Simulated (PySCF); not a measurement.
Species: C4H4F2O.
Z-matrix (Å and degrees, PBE0-D3(BJ)/def2-SVP geometry), rows numbered from 1:
```
C 
O   1  1.4185
C   2  1.3153  1  114.83
C   3  1.3038  2  152.09  1   179.07
F   4  1.3074  3  150.04  2     1.71
C   4  1.4546  3   64.92  2  -179.33
F   6  1.3818  3  118.80  4  -107.99
H   1  1.0962  2  106.65  3  -173.69
H   1  1.1015  2  111.06  3    67.27
H   1  1.1015  2  110.73  3   -54.40
H   6  1.1033  3  124.07  4   110.30
```

The closed-shell ground state was solved at several levels (PySCF, density fitting, gas phase, non-relativistic).

```csv
level,basis functions,HOMO (eV),LUMO (eV),gap (eV),dipole (D)
B3LYP/pcJ-1,229,-7.03,0.64,7.67,2.96
PBE0/pcSseg-1,139,-7.26,0.92,8.18,2.97
```

(1) Estimate the row for wB97X-D/def2-SVPD, a basis of 181 functions; the other rows only guide the guess.

(2) Over all these levels, which gives the widest orbital gap and which the narrowest?

(3) How far do the dipole and the HOMO energy spread over the levels?

Answers

(1) HOMO -9.22 eV, LUMO 1.91 eV, gap 11.13 eV, dipole 2.97 D.

(2) wB97X-D/def2-SVPD (range-separated hybrid) has the widest, 11.13 eV, and B3LYP/pcJ-1 (global hybrid, 20 % exact exchange) the narrowest, 7.67 eV. Functional and basis both differ between the two, so the spread mixes both effects.

(3) The dipole runs from 2.96 to 2.97 D (mean 2.97 D) and the HOMO from -9.22 to -7.03 eV.

One conformer stands for the species.

Wall-clock times with 11 atoms in the input: PBE0/pcSseg-1 NMR shielding, 11 s; B3LYP/pcJ-1 indirect spin-spin coupling, 30 s; TDDFT wB97X-D/def2-SVPD, 42 s. They ran on one thread (processor not recorded). The times give a sense of scale, and aren't a controlled comparison.
